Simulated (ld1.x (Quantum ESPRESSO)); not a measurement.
# What one change does to a pseudopotential (Pa (Z = 91), TM)

- Element: Pa (Z = 91)
- Generator: ld1.x (Quantum ESPRESSO) 7.5
- Type: norm-conserving Troullier–Martins (Kleinman–Bylander form)
- Functional: LDA (PZ)
- Relativity: scalar-relativistic
- Frozen core: [Rn]
- Valence charge: 5
- Reference configuration: 5f1.5 6d1.5 7s2 7p0
- Partial waves: 7s (bound): rc 3.35 bohr; 7p (bound, empty): rc 4.05 bohr; 6d (bound): rc 4.20 bohr; 5f (bound): rc 1.80 bohr
- Local potential: all-electron potential smoothed inside 2.50 bohr (lloc = -1)
- Core correction: Bessel-smoothed model core inside 1.40 bohr

All-electron outer shells of the reference configuration (LDA (PZ), scalar-relativistic, ld1.x):

| shell | level (eV) | outermost node (bohr) | outermost maximum (bohr) |
| --- | --- | --- | --- |
| 6s | -47.22 | 0.80 | 1.37 |
| 6p | -23.51 | 0.90 | 1.65 |
| 7s | -4.50 | 1.78 | 3.45 |
| 5f | -3.85 | 0.45 | 1.11 |
| 6d | -2.87 | 1.10 | 2.43 |
| 7p | -1.29 | 2.24 | 4.90 |

Change: wave 6d (bound): rc 4.20 bohr becomes 6d (bound): rc 3.78 bohr.

Cutoffs: the cutoffs (Ry, on a coarse ladder) from which the occupation-weighted sum of valence levels, in a spherical-Bessel basis at the reference potential, stays within 10 and 1 mRy of its value at 400 Ry; they do not see the model core or the augmentation charge, which bear on the density cutoff. Errors are all-electron minus pseudo energies relative to the spin-unpolarised reference configuration.

How do hardness, ghosts and transferability respond?

The potential gets neither clearly harder nor softer (80 Ry and 90 Ry → 80 Ry and 90 Ry); both files keep a bound ghost (p, s); the errors of the 9 common tests hardly move.

| quantity | base | changed |
| --- | --- | --- |
| cutoff, loose | 80 Ry | 80 Ry |
| cutoff, tight | 90 Ry | 90 Ry |
| bound ghosts | s, p | s, p |
| error for 5f2 6d1 7s2 7p0, meV [ΔE -0.26 eV] | -122 | -117 |
| error for 5f2 6d1 7s1 7p0, meV [ΔE 6.55 eV] | -159 | -155 |
| error for 5f2 6d1 7s0 7p0, meV [ΔE 18.66 eV] | -225 | -223 |
| error for 5f2 6d1 7s0 7p1, meV [ΔE 10.53 eV] | -158 | -155 |
| error for 5f1 6d2 7s1 7p0, meV [ΔE 8.03 eV] | -71 | -61 |
| error for 5f2 6d2 7s1 7p0, meV [ΔE 1.63 eV] | -206 | -206 |
| error for 5f1 6d2 7s2 7p0, meV [ΔE 0.78 eV] | -92 | -85 |
| error for 5f1.5 6d1.5 7s2 7p0 (spin-polarised), meV [ΔE -0.64 eV] | +56 | +57 |
| error for 5f2 6d1 7s2 7p0 (spin-polarised), meV [ΔE -0.94 eV] | -58 | -52 |

 A true bound ghost makes a file unfit for plane-wave use even where its test errors are small: the radial tests pick states by their node count and pass the ghost by.

Of two timed runs behind this, the shorter needed 3.1 s of wall time and the longer 4.6 s, on one thread (processor not recorded).
